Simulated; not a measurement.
Results of a calculation; reference values are marked as such.
Polarisability of neutral uranium, [Rn] 5f3 6d1 7s2, at imaginary frequency. Code: a radial shooting solver on a logarithmic mesh with Libxc functionals. Model: scalar-relativistic Kohn-Sham, LDA (Slater exchange, Perdew-Wang correlation), spin-polarised, spherical densities, finite nucleus; open shells are filled with parallel spins first (spin-orbit coupling, left out, can overturn this in heavy ions); Fermi nuclear charge, rms radius 5.8571 fm. Response by self-consistent Sternheimer equations with the Hartree and adiabatic LDA kernel, the relativistic mass of each level held fixed and spin-orbit coupling left out.

w (hartree)  alpha1(iw) (bohr^3)
0.00266                    145.7
0.0143                     143.7
0.0360                     134.5
0.0697                     114.1
0.118                      85.57
0.186                      57.72
0.280                      36.84
0.413                      23.26
0.605                      14.78
0.892                      9.289
1.35                       5.558
2.12                       3.030
3.59                       1.430
6.94                      0.5215
17.5                      0.1157

Static values: alpha1 = 145.8 bohr^3 (21.60 angstrom^3; uncoupled 294.5). Recommended static value: 129 bohr^3 (Schwerdtfeger and Nagle, 2023 table).

Timing: the calculation behind this took 4.8 s on one thread (processor not recorded).
